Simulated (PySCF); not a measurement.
The PySCF input:
```python
from pyscf import gto, scf, cc

mol = gto.Mole()
mol.atom = '''
    B    -0.91062503    1.13149532    0.29076823
    N    -1.37695949   -0.12573446    0.01619112
    B    -0.69719392   -1.27831028   -0.27186253
    N     0.73883889   -1.11549616   -0.28144257
    B     1.35780215    0.12398515   -0.01596586
    N     0.53097538    1.23144686    0.26651132
    H    -1.57325668    2.06827039    0.52850262
    H    -1.18458869   -2.32009784   -0.49607420
    H     1.29505236   -1.93143915   -0.48782490
    H     2.52800212    0.23083975   -0.02972578
    H     0.93489140    2.13506227    0.46160388
'''
mol.basis = 'sto-3g'
mol.spin = 1
mol.verbose = 4
mol.cart = True
mol.build()

mf = scf.UHF(mol)
mf.kernel()

mycc = cc.CCSD(mf)
mycc.kernel()
et = mycc.ccsd_t()
print('E(CCSD(T)) = %.10f' % (mycc.e_tot + et))
```

What does this run give for the MP2 correlation energy, SCF-reference HOMO energy, nuclear repulsion energy, SCF-reference Mulliken (on the basis functions themselves) charges in atom order, SCF-reference <S^2>?


```yaml
MP2 correlation energy: -0.2517 Eh
SCF-reference HOMO energy: -8.86 eV
nuclear_repulsion_energy: 190.9425 Eh
SCF-reference Mulliken (on the basis functions themselves) charges in atom order: B1 0.40, N2 -0.35, B3 0.40, N4 -0.51, B5 0.41, N6 -0.51, H7 -0.07, H8 -0.07, H9 0.19, H10 -0.09, H11 0.19
SCF-reference <S^2>: 0.763
```

These values belong to the state on which the SCF converged, which isn't shown to be the lowest.
